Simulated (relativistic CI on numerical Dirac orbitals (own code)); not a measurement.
# Slater and spin-orbit integrals, No²¹⁺

Calculated at this level of theory: Dirac-Coulomb-Breit CI, orbitals from a KLI potential per configuration, model QED (radiative potential, 1s self-energy scaled to tabulated hydrogen-like ionisation energies), unscaled Slater integrals (own radial code, finite nucleus).

Slater integrals F^k, G^k are unscaled and averaged over j, outside the closed core [Xe] 4f14; ζ comes from projecting the Hamiltonian with its Breit term on Σ l·s of the shell.

- 5d10.5f.6s2: ζ(5f) = 8850.6 cm⁻¹; <r>(5f) = 0.7521, <r^2>(5f) = 0.6427 (bohr units).
- 5d10.5f2.6s: F^2(5f,5f) = 136270, F^4(5f,5f) = 92555, F^6(5f,5f) = 69523, ζ(5f) = 8709.5, G^3(5f,6s) = 52917 cm⁻¹; <r>(5f) = 0.755, <r^2>(5f) = 0.6475, <r>(6s) = 0.9839, <r^2>(6s) = 1.073 (bohr units).
- 5d10.5f.6s.6p: ζ(5f) = 8990, G^3(5f,6s) = 52611, F^2(5f,6p) = 90149, G^2(5f,6p) = 39862, G^4(5f,6p) = 33786, G^1(6s,6p) = 119230, ζ(6p) = 212600 cm⁻¹; <r>(5f) = 0.7506, <r^2>(5f) = 0.6401, <r>(6s) = 0.9814, <r^2>(6s) = 1.068, <r>(6p) = 1.089, <r^2>(6p) = 1.317 (bohr units).

Averages of the first 10 configurations, taken without configuration mixing, which lowers the lowest level and can move excited configurations by several eV; other configurations of the list can lie among them:

```tsv
Configuration	Parity	States	Average energy above the lowest level (eV)
5d10.5f.6s2	odd	14	2.4
5d10.5f2.6s	even	182	18.6
5d10.5f.6s.6p	even	168	62.2
5d10.6s2.6p	odd	6	46.3
5d10.6s.6p2	even	30	108.3
5d10.5f.6s.6d	odd	280	134.3
5d10.6s2.5g	even	18	154.5
5d9.5f2.6s2	even	910	168.0
5d10.6s2.6d	even	10	120.4
5d10.5f2.6d	even	910	150.6
```

The run behind this took 2.8 s (wall time) on one thread of Intel Xeon Platinum 8375C (Ice Lake). The host was shared, so the time is rough.
